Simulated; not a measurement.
trans-W(py)2(CO)4 (C₁₄H₁₀N₂O₄W). Total charge 0; triplet. Geometry r2SCAN-D4/def2-SVP; atoms count from 1.

Cartesian coordinates in Å:
```
W 0.0452 -0.0621 -0.1507
N 1.0977 1.9132 -0.3483
C 1.7934 2.2179 -1.4680
C 2.4574 3.4279 -1.6397
C 2.4180 4.3825 -0.6208
C 1.7028 4.0720 0.5376
C 1.0619 2.8412 0.6347
H 1.8075 1.4497 -2.2457
H 2.9996 3.6090 -2.5708
H 2.9307 5.3422 -0.7269
H 1.6338 4.7750 1.3713
H 0.4921 2.5713 1.5280
N -1.0795 -1.8938 0.3374
C -2.3992 -2.0321 0.0100
C -3.1263 -3.1836 0.2626
C -2.5033 -4.2778 0.8836
C -1.1427 -4.1532 1.2038
C -0.4754 -2.9724 0.9208
H -2.8664 -1.1651 -0.4606
H -4.1790 -3.2182 -0.0286
H -3.0580 -5.1909 1.1121
H -0.5918 -4.9715 1.6740
H 0.5801 -2.8503 1.1701
C 0.6652 -0.8112 -1.9880
O 1.0112 -1.2383 -3.0167
C -0.7340 0.4099 1.7483
O -1.2199 0.5589 2.7943
C -1.5401 0.8486 -1.0568
O -2.3941 1.4298 -1.5901
C 1.7917 -0.7498 0.6478
O 2.8214 -1.0788 1.0753
```

In the def2 sets W takes a core potential; there is no spin–orbit coupling. Single mean-field runs in def2-TZVP are fitted with def2-universal-jkfit. The name describes the singlet; other states may take another shape. At PBE0-D4/def2-TZVP a singlet of charge 0 lies 1.84 eV below the triplet, each at its own geometry.

(1) Estimate the Mulliken populations of the heavy atoms from the PBE0/def2-TZVP orbitals of the program.

(2) Where does the spin sit?

(3) And the Mayer bond orders between heavy atoms (over 0.3)?

## Answers

(1) 
| atom | charge (e) | spin (α − β) | d electrons |
| --- | --- | --- | --- |
| W1 | -0.02 | 1.06 | 4.50 |
| N2 | -0.16 | -0.03 | – |
| C3 | 0.05 | -0.01 | – |
| C4 | -0.14 | 0.01 | – |
| C5 | -0.10 | -0.01 | – |
| C6 | -0.14 | 0.01 | – |
| C7 | 0.04 | -0.01 | – |
| N13 | -0.18 | -0.01 | – |
| C14 | 0.04 | 0.07 | – |
| C15 | -0.15 | -0.05 | – |
| C16 | -0.11 | 0.14 | – |
| C17 | -0.15 | -0.05 | – |
| C18 | 0.04 | 0.07 | – |
| C24 | -0.06 | 0.20 | – |
| O25 | -0.15 | 0.17 | – |
| C26 | 0.00 | 0.18 | – |
| O27 | -0.14 | 0.14 | – |
| C28 | 0.09 | 0.04 | – |
| O29 | -0.15 | 0.03 | – |
| C30 | 0.09 | 0.04 | – |
| O31 | -0.15 | 0.03 | – |
Mulliken values depend strongly on the basis.

(2) Summed by element: W 1.06, N -0.04, C 0.64, H -0.04, O 0.38, of 2 unpaired in all. Largest on single atoms: W1 1.06, C24 0.20, C26 0.18.

(3) W1–N2 0.53 (2.25 Å); W1–N13 0.59 (2.20 Å); W1–C24 1.10 (2.08 Å); W1–C26 0.98 (2.11 Å); W1–C28 1.17 (2.04 Å); W1–C30 1.17 (2.04 Å); N2–C3 1.31 (1.35 Å); N2–C7 1.32 (1.35 Å); C3–C4 1.45 (1.39 Å); C4–C5 1.42 (1.40 Å); C5–C6 1.43 (1.40 Å); C6–C7 1.45 (1.39 Å); N13–C14 1.27 (1.37 Å); N13–C18 1.27 (1.37 Å); C14–C15 1.49 (1.39 Å); C15–C16 1.39 (1.40 Å); C16–C17 1.40 (1.40 Å); C17–C18 1.48 (1.39 Å); C24–O25 2.17 (1.17 Å); C26–O27 2.18 (1.16 Å); C28–O29 2.18 (1.16 Å); C30–O31 2.18 (1.16 Å).
